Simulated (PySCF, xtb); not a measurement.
Se(I)(SMe) (CH3ISSe), SMILES I[Se]SC.

GFN2-xTB in xtb at its own geometry gives an orbital gap of 2.73 eV and a dipole moment of 4.99 D.

The structure is a stationary point at PBE0-D3(BJ)/def2-SVP. The structure was generated by enumeration, and PubChem lists no compound with its InChIKey, so it may never have been made. The def2 effective core potentials stand for the cores of I; spin–orbit coupling is left out. Other conformers were not sampled.

Question: What does PBE/def2-TZVP in PySCF give? (Estimate from the structure and the level; the computed values follow.)

Answer: gap 2.06 eV (levels -5.56 and -3.50 eV), dipole 2.25 D.
